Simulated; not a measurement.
The gradient vanishes at this geometry of Mg2H4 (point group C2v).

```xyz
6

Mg     0.7581     0.0000    -1.8527
Mg    -0.6261     0.0000     1.6278
H      1.3867     0.0000    -3.4305
H      0.1209     0.0000    -0.2536
H     -0.7555     1.6980     1.9545
H     -0.7555    -1.6980     1.9545
```
Charge 0, spin multiplicity 1.

Q: A frequency calculation with PBE/def2-TZVP, restricted follows. What does it show?

A: First-order saddle, 156i cm⁻¹. Modes (cm⁻¹): 156i, 56, 183, 307, 372, 476, 492, 495, 1504, 1524, 1622, 1707. The lowest imaginary mode moves mainly H4, H5, H6, H3. Stepping along it and relaxing lowers the energy by 0.91 eV: the atoms rearrange to a network that is planar, 6 bonds (2 H with 2 neighbours, 2 Mg with 3 neighbours), and the point group is then D2h (minimum).
